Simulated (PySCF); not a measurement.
# Peak assignment

Geometry (Å), atoms numbered from 1 in this order:
```xyz
21

C     3.106   -0.096    0.082
P     1.446    0.151   -0.605
O     1.380    0.216   -2.103
C     0.789    1.664    0.192
C    -0.639    1.943   -0.299
Si   -1.803    0.552    0.177
F    -3.255    0.768   -0.532
C    -1.037   -1.059   -0.399
C     0.413   -1.192    0.091
H     3.505   -1.048   -0.297
H     3.100   -0.111    1.182
H     3.757    0.716   -0.274
H     0.839    1.551    1.290
H     1.471    2.487   -0.078
H    -0.627    2.008   -1.400
H    -1.004    2.911    0.081
H    -2.037    0.534    1.654
H    -1.038   -1.055   -1.502
H    -1.642   -1.921   -0.076
H     0.860   -2.143   -0.244
H     0.484   -1.174    1.193
```

[PySCF: shieldings: GIAO PBE/pcSseg-1; geometry from PBE0-D3(BJ)/def2-SVP; in vacuum; a single conformation; relativity neglected; averaged over atoms made equivalent by symmetry, fast rotation or ring inversion]

Shifts are taken against calculated references (same method and geometry level): TMS for 13C, 1H.

(1) Assign these signals to the numbered atoms. 13C{1H} NMR (computed): δ 28.9 (CH2), 17.9 (CH3), 9.3 (CH2).

(2) Assign these signals to the numbered atoms. 1H NMR (400 MHz, computed): δ 5.22 (m, 1H), 1.81 (m, 2H), 1.79 (m, 2H), 1.21 (m, 2H), 1.13 (m, 3H), 1.07 (m, 2H).

Results:

(1) 
28.9 → C4/C9, sp3 CH2 bonded to P
17.9 → C1, methyl carbon bonded to P
9.3 → C5/C8, sp3 CH2 bonded to Si: an electropositive neighbour leaves it electron-rich and shielded

(2) 
5.22 → H17, hydrogen on a silicon bonded to 2 C, F, in a 6-membered ring
1.81 → H15/H18, hydrogen on an sp3 CH2 bonded to Si
1.79 → H14/H20, hydrogen on an sp3 CH2 bonded to P
1.21 → H13/H21, hydrogen on an sp3 CH2 bonded to P
1.13 → H10/H11/H12, hydrogen on a methyl carbon bonded to P
1.07 → H16/H19, hydrogen on an sp3 CH2 bonded to Si

H15/H18 and H14/H20; H13/H21 and H10/H11/H12; H10/H11/H12 and H16/H19 lie closer than the usual error of such a calculation, so a measured spectrum could show them in the other order.

Splittings by 19F and 31P in the carbon and heteronuclear signals aren't shown, as no couplings were computed. Shifts are as computed. Against solution values, carbons near 30 ppm lie about +2 ppm off and those near 130 ppm about +2 ppm. Of 1313 compounds with measured shifts, 239 miss one by over three times the rms of a fit or turn the order of signals round; such compounds aren't used in these exercises. No couplings were computed; multiplicities are counted from neighbouring protons, with m where these are inequivalent, close in shift, in a saturated or five-membered ring or joined by F or P, and br s for small geminal =CH2 splittings.

Run time: the PBE/pcSseg-1 NMR shielding run behind this (21 atoms in its input) took 60 s (wall time) on one thread of Arm Neoverse V2, with a peak memory of 0.94 GiB. The host was shared, so the time is rough.
